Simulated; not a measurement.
Tm2+, 67 electrons, occupied as [Xe] 4f13. Method: Dirac Kohn-Sham, PBE, spin-unpolarised, spherical densities, finite nucleus; open shells fill j = l - 1/2 first; Fermi nuclear charge, rms radius 5.2256 fm; computed with a radial shooting solver on a logarithmic mesh with Libxc functionals.

X-ray form factor f0, the Fourier transform of the density (f0(0) = 67):

sin(theta)/lambda (1/angstrom),f0 (electrons)
0.05,66.335
0.1,64.455
0.15,61.660
0.2,58.322
0.25,54.778
0.3,51.279
0.4,44.918
0.5,39.594
0.6,35.144
0.8,28.116
1,23.046
1.25,18.902
1.5,16.329
2,12.840

The run behind this needed 0.17 s (wall time) on one thread of Arm Neoverse V2. The host was shared with other jobs.
